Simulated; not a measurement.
Reactions of CH$_{9}$BGeSi (`B[SiH2][CH2][GeH3]`).

Gas-phase electronic energies from the program, PBE0-D4/def2-TZVP geometries. CCSD(T)/CBS adds triple-zeta CCSD(T) − MP2 to the extrapolated MP2 energy (def2 sets, frozen cores). This one scheme is used for every species. Functionals use def2-TZVPP. For As, Ge outer-core shells are correlated without core-valence functions, which leaves a few kJ/mol of doubt a bond. Scalar relativity is left out up to krypton. One conformer a species, not always the lowest.

```tsv
reaction	CCSD(T)/CBS(def2) (kcal/mol)
`B[SiH2][CH2][GeH3]` + `O[AsH2]` → `O[AsH][GeH3]` + `B[SiH2]C`	-9.4
`B[SiH2][CH2][GeH3]` + `CO[SiH2]S[SiH3]` → `CO[SiH2][S][GeH3]` + `B[SiH2]C[SiH3]`	1.3
`B[SiH2][CH2][GeH3]` + H₂ → `B[SiH2]C` + GeH₄	?
`B[SiH2][CH2][GeH3]` + `C[SiH2]BO` → `B[SiH2]B[SiH2]C` + `O[CH2][GeH3]`	?
`B[SiH2][CH2][GeH3]` + `CN[SiH3]` → `C[N]([SiH3])[GeH3]` + `B[SiH2]C`	?
`B[SiH2][CH2][GeH3]` + `C#CCC[SiH3]` → `C#CC[CH2][GeH3]` + `B[SiH2]C[SiH3]`	-0.7
`B[SiH2][CH2][GeH3]` + `N[CH](O)[GeH3]` → `N[SiH2][CH2][GeH3]` + `B[CH](O)[GeH3]`	-39.0
`B[SiH2][CH2][GeH3]` → `B[CH2][GeH2][SiH3]`	-15.1
`B[SiH2][CH2][GeH3]` + CH₃OH → `B[SiH2]OC` + `[CH3][GeH3]`	-20.2
`B[SiH2][CH2][GeH3]` → `B[CH2][GeH3]` + `[SiH2]`	45.6
```

Question: Fill in the missing values. (An estimate is asked.)

Answer: The calculation gave: `B[SiH2][CH2][GeH3]` + H₂ → `B[SiH2]C` + GeH₄: -6.2 kcal/mol; `B[SiH2][CH2][GeH3]` + `C[SiH2]BO` → `B[SiH2]B[SiH2]C` + `O[CH2][GeH3]`: +61.0 kcal/mol; `B[SiH2][CH2][GeH3]` + `CN[SiH3]` → `C[N]([SiH3])[GeH3]` + `B[SiH2]C`: -4.1 kcal/mol.

Largest T1 diagnostic: 0.015, for `B[SiH2]B[SiH2]C`.

Wall-clock times of runs on species here (2 to 15 atoms): PBE0-D4/def2-TZVPP single point (25 runs), 0.05 to 20 s each on 2 to 4 threads, plus one NVIDIA H100 GPU for 2 of the runs; PBE0-D4/def2-TZVP vibrational analysis (16 runs), 0.15 s to 9.5 min each on 2 to 4 threads. They ran on various AMD EPYC, Arm Neoverse and Intel Xeon processors (where recorded). Some hosts and some GPUs were shared, so the times are rough. The program was a development build.
